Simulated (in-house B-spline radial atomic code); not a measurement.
Ra. Computed with a B-spline radial atomic code. Model: non-relativistic spherical atom: semilocal Troullier-Martins pseudo-atom, one channel per l, against all electrons, high spin, G0W0 and RPA with empty states to l = 8, local potential for every l without a channel, a model core (radius 0 = none) keeps its share of the functional.

The core holds an angular momentum without a channel of its own, so the local potential lets valence electrons into it.

Without relativity these are model numbers for so heavy an element.

What the tables leave out is listed at the end.

The pseudopotential gives back the lowest level of each angular momentum of its own functional in the configuration it was made in; a second state of the same l is only approximately right. Exact exchange, RPA and GW see the smooth pseudo-orbitals and miss the exchange with the core, for which the functional's share stands in. The column with an uncorrelated core keeps all orbitals and exact exchange, and so separates missing core correlation from pseudisation. Only the three outermost levels and the lowest empty one were computed. RPA here is direct RPA, with no exchange kernel, and its energies carry an (l + 1/2)⁻⁴ tail. A hybrid on a potential with a model core restores only its own semilocal share of the core's exchange.

Command:
```bash
python run_psgw.py task.json out
```
Settings (lengths in bohr, energies in hartree):
```
Z                      88
electrons              88
configuration          [Rn] 7s2
generated_in           [Rn] 7s2
functional             pbe,pbe
core_shells            12
radius_factor          1
core_correction        False
ion_configuration      [Rn] 7s1
```

Cost of the run: 2.5 min on 1 thread of Intel(R) Xeon(R) Platinum 8488C (Sapphire Rapids), with other jobs on the host.

Given: made with PBE; model core radius 0 bohr; local radius 1.036 bohr; mean-field start Hartree-Fock.

Valence shells of the generating configuration: 5d, 6s, 6p, 7s.

Channel: s 1.721, p 1.909, d 0.882 (radii in bohr).

Computed: largest level miss in the spin-unpolarised generating configuration 0.037 eV; valence RPA correlation energy all-electron orbitals -0.93026 hartree; valence RPA correlation energy pseudo -1.2875 hartree; all-electron RPA polarisability, core included 173.51 bohr³; ionisation by mean-field all-electron 3.9015 eV; ionisation by RPA all-electron 4.6981 eV; ionisation by RPA pseudo minus all 0.061 eV.

```tsv
level	occupied	mean-field all-electron (eV)	mean-field pseudo minus all (eV)	G0W0 all-electron (eV)	G0W0 uncorrelated core minus all (eV)	G0W0 pseudo minus all (eV)	exchange self-energy all-electron (eV)	exchange self-energy pseudo (eV)
7s	1	-4.0483	-0.051	-4.9113	0.012	-0.039	-5.3301	-5.2059
6p	1	-22.309	-0.992	-22.587	0.071	-0.308	-21.181	-20.854
```

Q: What is the pseudo-atom RPA polarisability?

A: 169.57 bohr³.

Q: What is the ionisation by mean-field pseudo minus all?

A: 0.051 eV.

Among the listed levels the largest G0W0 shift of the pseudo-atom is -0.31 eV, for 6p on the Hartree-Fock start, while leaving the core uncorrelated moves that level by +0.07 eV. So pseudisation and the lost core exchange, not the missing core correlation, make the error. Not in the tables (levels of low weight, unsolved or above zero; the highest and the empty levels are kept at any weight): the PBE start was refused, since an empty level lay at or below an occupied one; the PBE0 start was refused, since an empty level lay at or below an occupied one; on Hartree-Fock the G0W0 levels 6s (pseudo minus all -0.60 eV, weights 0.62 and 0.67).
